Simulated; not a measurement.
Born–Oppenheimer molecular dynamics of F₂GeH₂ (5 atoms, charge 0, multiplicity 1). It starts at the highest image of a converged band. Of that band: Neighbouring images differ by up to 1.7 eV, so the band resolves the path poorly. A vibrational analysis at the climbing image gives one clearly imaginary mode, 1302i cm⁻¹: a first-order saddle point.

Method: RKS B3LYP-D4/def2-SVP.

| Quantity | Value |
| --- | --- |
| ensemble | NVE (velocity Verlet) |
| time step | 0.5 fs |
| steps asked | 200 |
| starting velocities drawn for | 300 K |
| seed | 11306 |

Frames 0.5 fs apart, positions in Å, forces in eV/Å.

Velocities at 20.0 fs (Å/ps):

```
Ge -1.09 -0.27 -4.95
F 7.85 -0.58 12.40
H -5.62 -0.72 87.21
F -2.67 0.10 -0.53
H -13.77 29.37 45.69
```

```xyz
5
Properties=species:S:1:pos:R:3:forces:R:3 time_fs=20.0 energy_less_start_eV=-0.763 T=2268
Ge 0.222 -0.092 -0.378 -0.16 -0.17 -1.68
F 1.043 -0.012 1.663 -1.64 -0.38 1.20
H 1.923 0.210 1.625 1.57 0.42 -0.22
F -0.802 1.359 -0.509 0.05 -0.08 0.33
H -1.006 -1.150 -0.155 0.18 0.21 0.36
5
Properties=species:S:1:pos:R:3:forces:R:3 time_fs=20.5 energy_less_start_eV=-0.768 T=2281
Ge 0.222 -0.092 -0.381 -0.19 -0.15 -1.60
F 1.047 -0.012 1.669 -1.99 -0.47 1.10
H 1.922 0.211 1.669 1.91 0.51 -0.17
F -0.803 1.360 -0.509 0.08 -0.07 0.32
H -1.012 -1.135 -0.132 0.19 0.18 0.35
5
Properties=species:S:1:pos:R:3:forces:R:3 time_fs=21.0 energy_less_start_eV=-0.783 T=2319
Ge 0.221 -0.092 -0.383 -0.21 -0.14 -1.52
F 1.051 -0.012 1.676 -1.90 -0.45 0.98
H 1.925 0.212 1.711 1.81 0.49 -0.10
F -0.804 1.360 -0.510 0.10 -0.06 0.31
H -1.019 -1.120 -0.108 0.20 0.15 0.33
5
Properties=species:S:1:pos:R:3:forces:R:3 time_fs=21.5 energy_less_start_eV=-0.806 T=2378
Ge 0.221 -0.092 -0.386 -0.24 -0.12 -1.43
F 1.054 -0.013 1.682 -1.42 -0.33 0.90
H 1.933 0.214 1.754 1.32 0.37 -0.08
F -0.806 1.360 -0.510 0.13 -0.04 0.29
H -1.024 -1.104 -0.083 0.22 0.12 0.31
5
Properties=species:S:1:pos:R:3:forces:R:3 time_fs=22.0 energy_less_start_eV=-0.828 T=2433
Ge 0.220 -0.093 -0.388 -0.27 -0.10 -1.33
F 1.057 -0.013 1.689 -0.68 -0.14 0.88
H 1.945 0.218 1.797 0.57 0.19 -0.12
F -0.807 1.360 -0.510 0.16 -0.03 0.28
H -1.030 -1.088 -0.057 0.23 0.09 0.29
5
Properties=species:S:1:pos:R:3:forces:R:3 time_fs=22.5 energy_less_start_eV=-0.839 T=2462
Ge 0.219 -0.093 -0.391 -0.31 -0.09 -1.23
F 1.060 -0.014 1.696 0.13 0.07 0.93
H 1.957 0.222 1.839 -0.25 -0.03 -0.23
F -0.808 1.360 -0.510 0.18 -0.02 0.26
H -1.034 -1.072 -0.031 0.25 0.06 0.27
5
Properties=species:S:1:pos:R:3:forces:R:3 time_fs=23.0 energy_less_start_eV=-0.837 T=2456
Ge 0.219 -0.093 -0.394 -0.34 -0.07 -1.13
F 1.063 -0.014 1.702 0.87 0.26 1.03
H 1.969 0.226 1.881 -0.99 -0.22 -0.39
F -0.810 1.360 -0.510 0.21 0.00 0.24
H -1.038 -1.056 -0.004 0.26 0.03 0.25
5
Properties=species:S:1:pos:R:3:forces:R:3 time_fs=23.5 energy_less_start_eV=-0.824 T=2425
Ge 0.218 -0.093 -0.397 -0.38 -0.06 -1.03
F 1.067 -0.015 1.710 1.46 0.42 1.15
H 1.978 0.229 1.921 -1.59 -0.38 -0.56
F -0.811 1.360 -0.510 0.23 0.01 0.22
H -1.042 -1.039 0.024 0.28 0.01 0.22
5
Properties=species:S:1:pos:R:3:forces:R:3 time_fs=24.0 energy_less_start_eV=-0.810 T=2388
Ge 0.218 -0.093 -0.400 -0.43 -0.05 -0.93
F 1.070 -0.015 1.717 1.86 0.53 1.26
H 1.984 0.231 1.961 -1.99 -0.49 -0.72
F -0.812 1.360 -0.510 0.26 0.02 0.19
H -1.044 -1.023 0.052 0.31 -0.01 0.20
5
Properties=species:S:1:pos:R:3:forces:R:3 time_fs=24.5 energy_less_start_eV=-0.800 T=2365
Ge 0.217 -0.093 -0.402 -0.48 -0.04 -0.83
F 1.074 -0.015 1.724 2.06 0.59 1.34
H 1.985 0.233 1.998 -2.19 -0.55 -0.85
F -0.813 1.360 -0.510 0.28 0.03 0.17
H -1.046 -1.006 0.081 0.33 -0.04 0.17
5
Properties=species:S:1:pos:R:3:forces:R:3 time_fs=25.0 energy_less_start_eV=-0.802 T=2369
Ge 0.216 -0.094 -0.405 -0.53 -0.03 -0.73
F 1.077 -0.016 1.732 2.08 0.60 1.37
H 1.981 0.232 2.034 -2.20 -0.55 -0.93
F -0.814 1.360 -0.510 0.30 0.04 0.15
H -1.048 -0.990 0.110 0.35 -0.06 0.14
5
Properties=species:S:1:pos:R:3:forces:R:3 time_fs=25.5 energy_less_start_eV=-0.815 T=2401
Ge 0.216 -0.094 -0.408 -0.58 -0.03 -0.64
F 1.082 -0.016 1.739 1.91 0.56 1.35
H 1.971 0.231 2.067 -2.03 -0.51 -0.94
F -0.815 1.360 -0.510 0.32 0.05 0.13
H -1.048 -0.974 0.139 0.38 -0.07 0.11
```

Of the whole run (100 fs, mean temperature of the second half 1924 K): The conserved energy stayed within 0.25 meV per atom of its start (net change 0.077 meV per atom), so the integration is sound. The system heated up, since it started high on the potential surface and ran downhill. A run of 0.1 ps of so small a system gives no equilibrium averages. The orbitals stay closed-shell, which can raise the energy where a bond breaks towards radicals; this wasn't checked here.

Time of the run: 3.7 min on 2 threads of Arm Neoverse V1, with other jobs on the host, peak memory 0.13 GiB.
